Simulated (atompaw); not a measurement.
# La (Z = 57): PAW (atompaw) pseudisation with PBE, scalar-relativistic reference atom.

* Element: La
* Generator: atompaw 4.2.0.5
* Type: PAW
* Functional: PBE
* Relativity: scalar-relativistic
* Frozen core: [Kr] 4d10
* Valence charge: 11
* Reference configuration: 4f0 5s2 5p6 5d1 6s2 6p0
* Partial waves: 5s (bound): rc 2.80 bohr; 6s (bound): rc 3.00 bohr; 5p (bound): rc 2.90 bohr; 6p (bound, empty): rc 3.00 bohr; 5d (bound): rc 2.40 bohr; 5d channel at 0.77 Ry: rc 3.00 bohr; 4f (bound, empty): rc 1.35 bohr; 4f channel at 0.15 Ry: rc 1.35 bohr
* Local potential: bessel scheme, radius 2.80 bohr
* Core correction: smooth core density matched at 2.95 bohr
* Augmentation charge: sinc compensation charge, radius 2.40 bohr; PAW radius 3.00 bohr; waves and projectors: custom polynom2 7 10 vanderbiltortho

All-electron outer shells of the reference configuration (PBE, scalar-relativistic, ld1.x):

| shell | level (eV) | outermost node (bohr) | outermost maximum (bohr) |
| --- | --- | --- | --- |
| 4p | -200.00 | 0.34 | 0.63 |
| 4d | -103.85 | 0.32 | 0.68 |
| 5s | -38.92 | 0.77 | 1.41 |
| 5p | -22.40 | 0.83 | 1.58 |
| 4f | -4.35 | – | 0.75 |
| 6s | -3.68 | 1.86 | 3.84 |
| 5d | -3.09 | 0.95 | 2.21 |
| 6p | -1.35 | 2.21 | 4.93 |

Question: Estimate the cutoffs (Ry, on a coarse ladder) from which the occupation-weighted sum of valence levels, in a spherical-Bessel basis at the reference potential, stays within 10 and 1 mRy of its value at 400 Ry.

Answer: 21 Ry and 45 Ry. The cutoffs count occupied waves only; the empty 4f level needs 300 Ry at the loose tolerance.

Question: What does a ghost test show?

Answer: No extra level below or beside the all-electron valence levels (s, p, d, f tested). The logarithmic derivative shows an extra or strongly shifted pseudo pole above the reference energy (s near 1.61 Ry).

Question: Is the overlap operator S = 1 + Σ q|β⟩⟨β| positive definite (Bessel basis up to 400 Ry)?

Answer: Yes: its lowest eigenvalue is 0.35 (d channel).

The atompaw run behind this took 17 s (wall time) on one thread (processor not recorded).
